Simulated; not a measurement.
Gas-phase electronic energies from the program, PBE0-D4/def2-TZVP geometries. CBS: MP2 limit from def2 TZ/QZ plus the TZ coupled-cluster correction, frozen cores. This one scheme is used for every species. Functionals use def2-TZVPP. Each species was taken in one conformer, which may not be the lowest.

`O=[C]([SiH3])[AlH][OH]` → `O=[CH][AlH][OH]` + `[SiH2]`  (silylene formation by 1,1-elimination)

`O=[C]([SiH3])[AlH][OH]`:

Cartesian coordinates in Å:
```
O -0.907 -1.966 -0.591
C -0.447 -0.909 -0.194
Si -0.769 -0.303 1.619
Al 0.647 0.132 -1.552
O 1.272 1.597 -0.976
H -1.441 1.022 1.537
H 0.555 -0.117 2.273
H -1.602 -1.268 2.381
H 0.885 -0.400 -3.023
H 1.807 2.213 -1.474
```

`O=[CH][AlH][OH]`:

```xyz
7

O     1.565    1.426   -1.126
C     0.540    1.264   -0.501
Al    0.071   -0.616    0.051
O    -1.375   -0.789    0.915
H    -0.085    2.162   -0.268
H     1.010   -1.832   -0.313
H    -1.726   -1.616    1.241
```

`[SiH2]`:

Cartesian coordinates in Å:
```
Si -0.237 0.670 -0.032
H -0.163 -0.485 -1.026
H 0.400 -0.186 1.058
```

```tsv
species	BHLYP-D4 energy (Eh)
`O=[C]([SiH3])[AlH][OH]`	-723.50806
`O=[CH][AlH][OH]`	-432.80708
`[SiH2]`	-290.61665
```

Task: Work out ΔE.

Result: ΔE = (-432.80708) + (-290.61665) − (-723.50806) = 0.08433 Eh = +52.9 kcal/mol. CCSD(T)/CBS gives +51.8 kcal/mol.

Largest T1 diagnostic among the species: 0.016.

Leaving LDA and LC-ωPBE aside and taking each functional with its dispersion term where it has one, the values, not all of them listed here, spread over 6.8 kcal/mol, from BLYP-D4 to r2SCAN-D4. LDA lies +8.2 kcal/mol from PBE without D4. In def2-TZVPP, CCSD(T) changes the Hartree–Fock value by +4.5 kcal/mol (the triples alone add +1.6 kcal/mol) and MP2 changes it by +8.5 kcal/mol.

Wall-clock times of runs on species here (3 to 10 atoms): BLYP-D4/def2-TZVPP single point (3 runs), 0.25 to 1.6 s each; LC-wPBE/def2-TZVPP single point (2 runs), 1.9 to 2.1 s each; PBE0-D4/def2-TZVP relaxation (3 runs), 1.3 to 25 s each; PBE0-D4/def2-TZVP vibrational analysis (3 runs), 0.9 to 88 s each. They ran on 2 to 4 threads of Arm Neoverse V1 or Intel Xeon Platinum 8488C (where recorded). Some hosts were shared, so the times are rough. The program was a development build.
